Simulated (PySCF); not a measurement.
## Two-component Hartree-Fock for No⁶²⁺ (nobelium, charge +62)

Start: [Kr] 4d4; 4d3/2 filled at m_j = -3/2, -1/2, +1/2, +3/2. Calculated with PySCF 2.14 in an uncontracted even-tempered set (16 s from 11 bohr⁻², ratio 2.8; 14 p from 15 bohr⁻², ratio 2.8; 9 d from 15 bohr⁻², ratio 2.8; 3 f from 55 bohr⁻², ratio 3): generalised Hartree-Fock with the X2C-1e Hamiltonian and a Gaussian nucleus; one run each with spin-orbit coupling (SO) switched off, then screened by Boettger's factors.

```tsv
spinor shell	electrons	ε, spin-free (eV)	ε, screened SO (eV)	weight of nominal j (screened SO)	rms radius, screened SO (bohr)
1s1/2	2	-153945.3	-153777.0	1.000	0.0129
2s1/2	2	-33135.5	-33075.7	1.000	0.0525
2p1/2	2	-27231.7	-32121.6	1.000	0.0435
2p3/2	4	-27231.7	-25632.2	1.000	0.0544
3s1/2	2	-11319.8	-11296.2	1.000	0.133
3p1/2	2	-9680.3	-10868.3	1.000	0.126
3p3/2	4	-9680.3	-9269.2	1.000	0.147
3d3/2	4	-8468.8	-8646.5	1.000	0.126
3d5/2	6	-8468.8	-8329.9	1.000	0.131
4s1/2	2	-5231.5	-5222.2	1.000	0.278
4p1/2	2	-4640.4	-5048.4	1.000	0.272
4p3/2	4	-4640.4	-4494.8	1.000	0.304
4d3/2	4	-4185.6	-4235.5	1.000	0.288
```

```
   quantity     spin-free   screened SO
E (hartree)  -33366.98486  -33554.46260
        M_J             0             0
       ⟨J²⟩         4.000         0.000
       ⟨L²⟩         6.000         2.761
       ⟨S²⟩         6.000         2.761
```

Breit and QED terms are absent; they matter most for the inner s and p1/2 levels.

Densities and radii are taken from the X2C orbitals without a picture-change correction, which distorts them close to the nucleus.

Without spin-orbit coupling the j labels of p, d and f shells carry no meaning; the spin-free column gives the mean over the occupied spinors of each nl shell, and its ⟨J²⟩ belongs to a mixture of degenerate components.

Timing: of two timed runs behind this, the shorter took 10 s of wall time and the longer 22 s, on one thread of Arm Neoverse N1. The hosts were shared with other jobs, which can slow a run. Work shared with other runs, such as the integrals, isn't counted.
